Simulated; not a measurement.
BH5O (SMILES B.O) moved off its minimum; all values from the program, cores frozen in correlated methods.
(charge 0, multiplicity 1)
```xyz
7

B      0.79246     0.09545     0.32238
H      1.39361    -1.01237     0.35599
H      1.32422     0.72848    -0.40540
H      0.83138     0.54522     1.47043
O     -0.59965    -0.22945    -0.11621
H     -0.66617    -0.38722    -1.22370
H     -1.03748     0.73730    -0.23584
```

```tsv
level	largest force (eV/Å)	on atom	rms difference from CCSD(T)/cc-pVTZ (eV/Å)	dipole (D)
HF/def2-TZVPP	9.98	O5	0.611	5.73
PBE/def2-TZVPP	7.14	O5	0.261	5.29
r2SCAN/def2-TZVPP	7.70	O5	0.092	5.41
B3LYP/def2-TZVPP	7.85	O5	0.083	5.41
wB97M-V/def2-TZVPP	8.09	O5	0.065	5.51
MP2/cc-pVTZ	7.86	O5	0.051	5.50
CCSD(T)/cc-pVTZ	7.94	O5	0.000	5.46
```

The differences count from one level among others, with limits of its own. Forces at CCSD(T)/cc-pVTZ (eV/Å):

| atom | Fx | Fy | Fz |
|---|---|---|---|
| B1 | 2.816 | -2.664 | 3.136 |
| H2 | -0.575 | 0.593 | -0.072 |
| H3 | 1.056 | 2.059 | -2.159 |
| H4 | -0.719 | -0.027 | -0.549 |
| O5 | -4.402 | 3.074 | -5.854 |
| H6 | 0.815 | -0.160 | 4.360 |
| H7 | 1.008 | -2.875 | 1.138 |
